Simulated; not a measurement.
Results of a calculation; reference values are marked as such.
Species: the palladium ion Pd4+. Configuration: [Kr] 4d6.

Code: a radial shooting solver on a logarithmic mesh with Libxc functionals. Model: scalar-relativistic Kohn-Sham, MS2 meta-GGA, spin-unpolarised, spherical densities, finite nucleus; meta-GGA in the generalised Kohn-Sham scheme; Fermi nuclear charge, rms radius 4.5318 fm.

Energy parts (Ry):
| part | energy |
|---|---|
| total | -10083.12986 |
| kinetic | 10459.42928 |
| electron-nucleus | -24184.44821 |
| Hartree | 3925.43232 |
| exchange-correlation | -283.54325 |

Orbitals (lengths in bohr, moments of r in powers of bohr):
[
 {"orbital": "1s", "occ.": "2", "eigenvalue (Ry)": "-1782.635", "<1/r>": "48.25", "<r>": "0.03184"},
 {"orbital": "2s", "occ.": "2", "eigenvalue (Ry)": "-264.5457", "<1/r>": "10.96", "<r>": "0.1382"},
 {"orbital": "2p", "occ.": "6", "eigenvalue (Ry)": "-237.2841", "<1/r>": "10.58", "<r>": "0.1206"},
 {"orbital": "3s", "occ.": "2", "eigenvalue (Ry)": "-51.63207", "<1/r>": "3.838", "<r>": "0.3780"},
 {"orbital": "3p", "occ.": "6", "eigenvalue (Ry)": "-42.59617", "<1/r>": "3.649", "<r>": "0.3780"},
 {"orbital": "3d", "occ.": "10", "eigenvalue (Ry)": "-28.38601", "<1/r>": "3.418", "<r>": "0.3575"},
 {"orbital": "4s", "occ.": "2", "eigenvalue (Ry)": "-10.65810", "<1/r>": "1.464", "<r>": "0.9343"},
 {"orbital": "4p", "occ.": "6", "eigenvalue (Ry)": "-8.03145", "<1/r>": "1.329", "<r>": "1.013"},
 {"orbital": "4d", "occ.": "6", "eigenvalue (Ry)": "-4.20100", "<1/r>": "1.055", "<r>": "1.248"},
 {"orbital": "5s", "occ.": "0", "eigenvalue (Ry)": "-3.02244", "<1/r>": "0.5730", "<r>": "2.260"},
 {"orbital": "5p", "occ.": "0", "eigenvalue (Ry)": "-2.40776", "<1/r>": "0.5005", "<r>": "2.568"}
]

The highest occupied level is 4d at -57.157 eV. The electron density at the nucleus is 1.36e+05 e/bohr^3 (large components only). Summed over all electrons, <r^2> = 22.90 bohr^2, which gives a Langevin (diamagnetic) susceptibility term of -18.1 x 10^-6 cm^3/mol.

The calculation behind this took 0.1 s of wall time on one thread (processor not recorded).
